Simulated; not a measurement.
Consider the redistribution: `[CH3][InH][Br]` + `C[N](C)[AlH][Cl]` → `C[N](C)[InH][Br]` + `[CH3][AlH][Cl]`.

Calculated with an electronic-structure code (gas phase, PBE0-D4/def2-TZVP geometries, no zero-point term in ΔE). CBS: MP2 limit from def2 TZ/QZ plus the TZ coupled-cluster correction, frozen cores. Functionals use def2-TZVPP. B3LYP here is the variant with VWN-RPA as its local correlation; programs differ in this. Elements past krypton have def2 core potentials. For Br, In outer-core shells are correlated without core-valence functions, which leaves a few kJ/mol of doubt a bond. Scalar relativity is left out up to krypton. One conformer a species, not always the lowest.

Task: Is it downhill or uphill in electronic energy at CCSD(T)/CBS, and by how much? (Best estimate.)

Result: The calculation gave: Uphill: ΔE = +14.4 kcal/mol.

Task: What do these levels give: B3LYP-D4, BHLYP-D4, B3LYP, CCSD(T)/def2-SVP, SCS-MP2/def2-TZVPP, CCSD/CBS(def2)? (Estimate.)

Result: Computed: B3LYP-D4 16.1, BHLYP-D4 16.8, B3LYP 16.4, CCSD(T)/def2-SVP 14.6, SCS-MP2/def2-TZVPP 16.2, CCSD/CBS(def2) 15.0 kcal/mol.

Largest T1 diagnostic among the species: 0.014.

From r2SCAN to r2SCAN0 (25 % exact exchange), in def2-TZVPP and without D4, ΔE moves by +0.7 kcal/mol. In def2-TZVPP, CCSD(T) changes the Hartree–Fock value by −2.0 kcal/mol (the triples alone add −0.6 kcal/mol) and MP2 changes it by −1.8 kcal/mol. Leaving LDA and LC-ωPBE aside and taking each functional with its dispersion term where it has one, the values, not all of them listed here, spread over 1.9 kcal/mol, from PBE-D4 to BHLYP-D4.

Wall-clock times of runs on species here (7 to 12 atoms): PBE-D4/def2-TZVPP single point (4 runs), 2 to 3.3 s each on 2 to 4 threads, plus one NVIDIA H100 GPU for one of the runs; PBE0-D4/def2-TZVP vibrational analysis (4 runs), 58 s to 2.5 min each on 2 to 4 threads, plus one NVIDIA H100 GPU for one of the runs. They ran on AMD EPYC 7R13 or Arm Neoverse V2 (where recorded). Some hosts and some GPUs were shared, and the program was a development build.
